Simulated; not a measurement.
A set of 12 reactions (hydrogenolysis), with CCSD(T)/CBS values in kJ/mol:

```tsv
reaction	ΔE
`[CH3][In]([SH])[SiH2]O` + H₂ → `[CH3][InH][SH]` + `O[SiH3]`	6.4
`[CH3][GeH2]/[N]=C\O` + H₂ → `C=[N][GeH2][CH3]` + H₂O	-29.9
`OC[SiH2]O[SiH3]` + H₂ → `C[SiH2]O[SiH3]` + H₂O	-136.9
`COC(Cl)I` + H₂ → `ClCI` + CH₃OH	-77.7
`O[Si@]1(Cl)O[C@@H]1F` + H₂ → `O[Si]1(Cl)CO1` + H–F	-88.3
`C=[N][Al]([NH2])[OH]` + H₂ → `C=[N][AlH][NH2]` + H₂O	105.7
`CN[SiH]([SiH3])Cl` + H₂ → `[SiH3][SiH2]Cl` + CH₃NH₂	47.0
`F[SiH2][N]([SiH3])[GaH2]` + H₂ → `[SiH3][N]([SiH3])[GaH2]` + H–F	133.3
`C=C(C)CCC` + H₂ → `C=C(C)C` + `CC`	-59.9
`C[SiH](O)C(N)=O` + H₂ → `NC=O` + `C[SiH2]O`	-18.8
`[F][GeH2][Br]` + H₂ → `[GeH3][Br]` + H–F	34.8
`FCOB[SiH3]` + H₂ → `BOCF` + SiH₄	-45.8
```

Program: an electronic-structure code. Geometries: PBE0-D4/def2-TZVP. ΔE: electronic, gas phase. CCSD(T)/CBS adds triple-zeta CCSD(T) − MP2 to the extrapolated MP2 energy (def2 sets, frozen cores). This one scheme is used for every species. DFT in def2-TZVPP. B3LYP here is the variant with VWN-RPA as its local correlation; programs differ in this. Elements past krypton have def2 core potentials. For Br, Ga, Ge, I, In outer-core shells are correlated without core-valence functions, which leaves a few kJ/mol of doubt a bond. Scalar relativity is left out up to krypton. Each species was taken in one conformer, which may not be the lowest.

Q: Give the mean, mean absolute and largest difference (level minus CCSD(T)/CBS, kJ/mol) for: PBE-D4, r2SCAN-D4, B3LYP-D4, ωB97M-V, B2PLYP, HF/def2-TZVPP, MP2/def2-TZVPP, CCSD/def2-TZVPP, CCSD(T)/def2-TZVPP, HF/def2-QZVPP, MP2/def2-QZVPP, SCS-MP2/def2-QZVPP, HF/CBS(def2), CCSD/CBS(def2). (Estimate.)

A: the program gave:
| level | mean | mean absolute | largest |
| --- | --- | --- | --- |
| PBE-D4 | 7.1 | 10.0 | 22.0 |
| r2SCAN-D4 | 8.0 | 8.7 | 22.3 |
| B3LYP-D4 | 4.1 | 5.3 | 14.8 |
| ωB97M-V | 2.6 | 4.7 | 13.1 |
| B2PLYP | -1.3 | 6.1 | -11.4 |
| HF/def2-TZVPP | -17.0 | 18.0 | -37.4 |
| MP2/def2-TZVPP | 2.6 | 3.7 | 7.0 |
| CCSD/def2-TZVPP | -4.9 | 4.9 | -11.2 |
| CCSD(T)/def2-TZVPP | -0.3 | 2.4 | -5.5 |
| HF/def2-QZVPP | -16.9 | 18.5 | -38.0 |
| MP2/def2-QZVPP | 2.8 | 4.4 | 8.0 |
| SCS-MP2/def2-QZVPP | -0.7 | 3.4 | -8.8 |
| HF/CBS(def2) | -16.9 | 18.6 | -38.1 |
| CCSD/CBS(def2) | -4.6 | 4.6 | -8.3 |

The largest T1 diagnostic in the set is 0.016, for `NC=O` (customary mark 0.02).

CCSD(T)/CBS is a level of theory with its own doubt, and the functionals carry their triple-zeta basis error, so these figures describe this set and don't rank the functionals.

Wall times of runs on species here (2 to 18 atoms): PBE0-D4/def2-TZVPP single point (33 runs), 0.05 to 13 s each on 2 to 4 threads, plus one NVIDIA H100 GPU for 4 of the runs; r2SCAN-D4/def2-TZVPP single point (33 runs), 0.2 to 13 s each on 2 to 4 threads, plus one NVIDIA H100 GPU for 4 of the runs; MP2/def2-QZVPP single point (23 runs), 4.3 to 45 s each on 2 to 4 threads, plus one NVIDIA H100 GPU for 4 of the runs; PBE0-D4/def2-TZVP vibrational analysis (25 runs), 0.15 s to 6.6 min each on 2 to 4 threads. They ran on various AMD EPYC, Arm Neoverse and Intel Xeon processors (where recorded). Some hosts and some GPUs were shared, and the program was a development build.
